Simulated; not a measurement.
# Molecular dynamics of ClH₅OSi₂

Input:

```yaml
crystal:
  periodic: [false, false, false]
  atoms:
    - { symbol: Si, position_ang: [-0.077342, 0.135825, -0.222525] }
    - { symbol: O, position_ang: [-0.860728, -0.025191, 1.188838] }
    - { symbol: Si, position_ang: [-1.405811, -0.520202, 2.648567] }
    - { symbol: H, position_ang: [-2.540447, -1.372498, 2.440107] }
    - { symbol: H, position_ang: [-0.451672, -1.350125, 3.42247] }
    - { symbol: H, position_ang: [-1.804494, 0.658438, 3.451005] }
    - { symbol: Cl, position_ang: [2.002757, -0.130327, 0.270854] }
    - { symbol: H, position_ang: [-0.25759, 1.472339, -0.846198] }
    - { symbol: H, position_ang: [-0.41947, -0.939318, -1.219785] }
basis:
  gaussian: { orbitals: def2-SVP }
hamiltonian:
  xc: hf
md:
  timestep: 0.25
  n_steps: 100
  ensemble: nvt_nose_hoover
  temperature: 500.0
  initial_velocities: maxwell_boltzmann
  seed: 917402
  nose_hoover: { tau: 20.0, chain_length: 5 }
```

Launched with:

```bash
$ dft run input.yaml --threads 1 --pin off --max-ram 2048MiB --backend cpu --events-out ev --progress --plain --runs-dir out
```

It goes on from the last frame of an earlier run, with new velocities.

Output, in part (one step line in 2, the closing report, with atoms numbered from 0):

```
md step     0: t =     0.00 fs  T =   500.0 K  F+E_penalty+E_count = -30337.53419743 eV  E_kin = 0.452410 eV  conserved = -30337.08178743 eV  (26 SCF iters)
md step     2: t =     0.50 fs  T =   490.7 K  F+E_penalty+E_count = -30337.52577729 eV  E_kin = 0.444016 eV  conserved = -30337.08176304 eV  (22 SCF iters)
md step     4: t =     1.00 fs  T =   477.3 K  F+E_penalty+E_count = -30337.51356695 eV  E_kin = 0.431851 eV  conserved = -30337.08172944 eV  (22 SCF iters)
md step     6: t =     1.50 fs  T =   462.2 K  F+E_penalty+E_count = -30337.49982115 eV  E_kin = 0.418181 eV  conserved = -30337.08168955 eV  (22 SCF iters)
md step     8: t =     2.00 fs  T =   448.3 K  F+E_penalty+E_count = -30337.48712249 eV  E_kin = 0.405595 eV  conserved = -30337.08165012 eV  (22 SCF iters)
md step    10: t =     2.50 fs  T =   438.3 K  F+E_penalty+E_count = -30337.47798999 eV  E_kin = 0.396616 eV  conserved = -30337.08162005 eV  (22 SCF iters)
md step    12: t =     3.00 fs  T =   434.5 K  F+E_penalty+E_count = -30337.47430542 eV  E_kin = 0.393125 eV  conserved = -30337.08160941 eV  (22 SCF iters)
md step    14: t =     3.50 fs  T =   437.4 K  F+E_penalty+E_count = -30337.47670214 eV  E_kin = 0.395753 eV  conserved = -30337.08162463 eV  (22 SCF iters)
md step    16: t =     4.00 fs  T =   446.0 K  F+E_penalty+E_count = -30337.48419623 eV  E_kin = 0.403521 eV  conserved = -30337.08166395 eV  (22 SCF iters)
md step    18: t =     4.50 fs  T =   457.5 K  F+E_penalty+E_count = -30337.49431315 eV  E_kin = 0.413963 eV  conserved = -30337.08171639 eV  (22 SCF iters)
md step    20: t =     5.00 fs  T =   468.4 K  F+E_penalty+E_count = -30337.50375667 eV  E_kin = 0.423791 eV  conserved = -30337.08176584 eV  (22 SCF iters)
md step    22: t =     5.50 fs  T =   475.1 K  F+E_penalty+E_count = -30337.50939726 eV  E_kin = 0.429880 eV  conserved = -30337.08179752 eV  (22 SCF iters)
md step    24: t =     6.00 fs  T =   475.4 K  F+E_penalty+E_count = -30337.50920357 eV  E_kin = 0.430196 eV  conserved = -30337.08180172 eV  (22 SCF iters)
md step    26: t =     6.50 fs  T =   469.0 K  F+E_penalty+E_count = -30337.50279544 eV  E_kin = 0.424352 eV  conserved = -30337.08177893 eV  (22 SCF iters)
md step    28: t =     7.00 fs  T =   457.1 K  F+E_penalty+E_count = -30337.49146905 eV  E_kin = 0.413637 eV  conserved = -30337.08173628 eV  (22 SCF iters)
md step    30: t =     7.50 fs  T =   442.7 K  F+E_penalty+E_count = -30337.47776845 eV  E_kin = 0.400589 eV  conserved = -30337.08168525 eV  (22 SCF iters)
md step    32: t =     8.00 fs  T =   429.1 K  F+E_penalty+E_count = -30337.46479097 eV  E_kin = 0.388303 eV  conserved = -30337.08163832 eV  (22 SCF iters)
md step    34: t =     8.50 fs  T =   419.6 K  F+E_penalty+E_count = -30337.45544573 eV  E_kin = 0.379694 eV  conserved = -30337.08160413 eV  (22 SCF iters)
md step    36: t =     9.00 fs  T =   416.5 K  F+E_penalty+E_count = -30337.45184861 eV  E_kin = 0.376887 eV  conserved = -30337.08158864 eV  (22 SCF iters)
md step    38: t =     9.50 fs  T =   420.9 K  F+E_penalty+E_count = -30337.45495143 eV  E_kin = 0.380849 eV  conserved = -30337.08159364 eV  (22 SCF iters)
md step    40: t =    10.00 fs  T =   432.4 K  F+E_penalty+E_count = -30337.46444029 eV  E_kin = 0.391284 eV  conserved = -30337.08161650 eV  (22 SCF iters)
md step    42: t =    10.50 fs  T =   449.6 K  F+E_penalty+E_count = -30337.47887746 eV  E_kin = 0.406767 eV  conserved = -30337.08165200 eV  (22 SCF iters)
md step    44: t =    11.00 fs  T =   469.8 K  F+E_penalty+E_count = -30337.49601869 eV  E_kin = 0.425064 eV  conserved = -30337.08169302 eV  (22 SCF iters)
md step    46: t =    11.50 fs  T =   490.2 K  F+E_penalty+E_count = -30337.51322972 eV  E_kin = 0.443537 eV  conserved = -30337.08173373 eV  (22 SCF iters)
md step    48: t =    12.00 fs  T =   507.9 K  F+E_penalty+E_count = -30337.52791485 eV  E_kin = 0.459575 eV  conserved = -30337.08176759 eV  (27 SCF iters)
md step    50: t =    12.50 fs  T =   520.5 K  F+E_penalty+E_count = -30337.53790188 eV  E_kin = 0.470984 eV  conserved = -30337.08179042 eV  (22 SCF iters)
md step    52: t =    13.00 fs  T =   526.4 K  F+E_penalty+E_count = -30337.54172651 eV  E_kin = 0.476272 eV  conserved = -30337.08179955 eV  (22 SCF iters)
md step    54: t =    13.50 fs  T =   524.8 K  F+E_penalty+E_count = -30337.53879375 eV  E_kin = 0.474820 eV  conserved = -30337.08179413 eV  (22 SCF iters)
md step    56: t =    14.00 fs  T =   516.0 K  F+E_penalty+E_count = -30337.52941096 eV  E_kin = 0.466915 eV  conserved = -30337.08177708 eV  (22 SCF iters)
md step    58: t =    14.50 fs  T =   501.4 K  F+E_penalty+E_count = -30337.51469970 eV  E_kin = 0.453669 eV  conserved = -30337.08174938 eV  (22 SCF iters)
md step    60: t =    15.00 fs  T =   482.8 K  F+E_penalty+E_count = -30337.49643379 eV  E_kin = 0.436856 eV  conserved = -30337.08171491 eV  (22 SCF iters)
md step    62: t =    15.50 fs  T =   462.7 K  F+E_penalty+E_count = -30337.47681140 eV  E_kin = 0.418682 eV  conserved = -30337.08167799 eV  (22 SCF iters)
md step    64: t =    16.00 fs  T =   443.7 K  F+E_penalty+E_count = -30337.45817210 eV  E_kin = 0.401499 eV  conserved = -30337.08164351 eV  (22 SCF iters)
md step    66: t =    16.50 fs  T =   428.2 K  F+E_penalty+E_count = -30337.44264072 eV  E_kin = 0.387448 eV  conserved = -30337.08161928 eV  (22 SCF iters)
md step    68: t =    17.00 fs  T =   417.8 K  F+E_penalty+E_count = -30337.43169588 eV  E_kin = 0.378028 eV  conserved = -30337.08161186 eV  (22 SCF iters)
md step    70: t =    17.50 fs  T =   413.0 K  F+E_penalty+E_count = -30337.42575606 eV  E_kin = 0.373682 eV  conserved = -30337.08162517 eV  (22 SCF iters)
md step    72: t =    18.00 fs  T =   412.9 K  F+E_penalty+E_count = -30337.42394627 eV  E_kin = 0.373563 eV  conserved = -30337.08165750 eV  (22 SCF iters)
md step    74: t =    18.50 fs  T =   415.2 K  F+E_penalty+E_count = -30337.42421970 eV  E_kin = 0.375654 eV  conserved = -30337.08170022 eV  (22 SCF iters)
md step    76: t =    19.00 fs  T =   417.0 K  F+E_penalty+E_count = -30337.42388683 eV  E_kin = 0.377288 eV  conserved = -30337.08173998 eV  (22 SCF iters)
md step    78: t =    19.50 fs  T =   415.5 K  F+E_penalty+E_count = -30337.42041348 eV  E_kin = 0.375941 eV  conserved = -30337.08176392 eV  (22 SCF iters)
md step    80: t =    20.00 fs  T =   408.9 K  F+E_penalty+E_count = -30337.41220954 eV  E_kin = 0.370013 eV  conserved = -30337.08176456 eV  (22 SCF iters)
md step    82: t =    20.50 fs  T =   397.1 K  F+E_penalty+E_count = -30337.39912955 eV  E_kin = 0.359342 eV  conserved = -30337.08174020 eV  (22 SCF iters)
md step    84: t =    21.00 fs  T =   381.6 K  F+E_penalty+E_count = -30337.38254223 eV  E_kin = 0.345271 eV  conserved = -30337.08169724 eV  (22 SCF iters)
md step    86: t =    21.50 fs  T =   365.1 K  F+E_penalty+E_count = -30337.36497753 eV  E_kin = 0.330313 eV  conserved = -30337.08164609 eV  (22 SCF iters)
md step    88: t =    22.00 fs  T =   350.9 K  F+E_penalty+E_count = -30337.34950390 eV  E_kin = 0.317535 eV  conserved = -30337.08159866 eV  (22 SCF iters)
md step    90: t =    22.50 fs  T =   342.5 K  F+E_penalty+E_count = -30337.33902637 eV  E_kin = 0.309871 eV  conserved = -30337.08156367 eV  (22 SCF iters)
md step    92: t =    23.00 fs  T =   342.1 K  F+E_penalty+E_count = -30337.33568826 eV  E_kin = 0.309520 eV  conserved = -30337.08154727 eV  (22 SCF iters)
md step    94: t =    23.50 fs  T =   351.0 K  F+E_penalty+E_count = -30337.34048798 eV  E_kin = 0.317567 eV  conserved = -30337.08155147 eV  (22 SCF iters)
md step    96: t =    24.00 fs  T =   369.0 K  F+E_penalty+E_count = -30337.35316105 eV  E_kin = 0.333855 eV  conserved = -30337.08157366 eV  (22 SCF iters)
md step    98: t =    24.50 fs  T =   394.7 K  F+E_penalty+E_count = -30337.37230984 eV  E_kin = 0.357103 eV  conserved = -30337.08160796 eV  (27 SCF iters)
md step   100: t =    25.00 fs  T =   425.7 K  F+E_penalty+E_count = -30337.39571882 eV  E_kin = 0.385198 eV  conserved = -30337.08164884 eV  (27 SCF iters)
Total energy: -30337.39571882 eV, -1114.8787292414 hartree
Atom 0 at     0.001738     0.102842    -0.217060 Å, force    -2.560804     0.315927    -0.522496 eV/Å
Atom 1 at    -0.992289     0.033075     1.091374 Å, force     0.397009    -0.304357    -0.605523 eV/Å
Atom 2 at    -1.284335    -0.534271     2.607193 Å, force     0.133822     1.548143     1.133210 eV/Å
Atom 3 at    -2.668885    -1.099356     2.626708 Å, force     0.497106     0.015502     0.146735 eV/Å
Atom 4 at    -0.204017    -1.444092     3.043575 Å, force    -0.251672    -0.383098    -0.180277 eV/Å
Atom 5 at    -1.123674     0.671198     3.590577 Å, force    -0.479473    -1.044247    -0.811924 eV/Å
Atom 6 at     1.876009    -0.124089     0.346193 Å, force     2.193279    -0.373595     0.643371 eV/Å
Atom 7 at    -0.152147     1.385463    -0.868345 Å, force     0.014189     0.607408    -0.018635 eV/Å
Atom 8 at    -0.367184    -0.877572    -1.247055 Å, force     0.056543    -0.381683     0.215540 eV/Å
Dipole moment:    -0.141674    -0.136611    -0.014915 e Å
```

The run went to its last step. The conserved energy stayed within 0.027 meV per atom of its start (net change 0.015 meV per atom), so the integration is sound. The mean temperature of the second half is 15 % below the set value. A run of 0.025 ps of so small a system gives no equilibrium averages.

The same pairs are bonded in the first frame and the last. Pairs count as bonded within 1.25 times the sum of covalent radii (0.12 Å more for H–H).

Last frame:

```xyz
9
Properties=species:S:1:pos:R:3
Si 0.002 0.103 -0.217
O -0.992 0.033 1.091
Si -1.284 -0.534 2.607
H -2.669 -1.099 2.627
H -0.204 -1.444 3.044
H -1.124 0.671 3.591
Cl 1.876 -0.124 0.346
H -0.152 1.385 -0.868
H -0.367 -0.878 -1.247
```

The run took 2.3 min on 1 thread of Arm Neoverse V2 (shared host), peak memory 0.17 GiB.
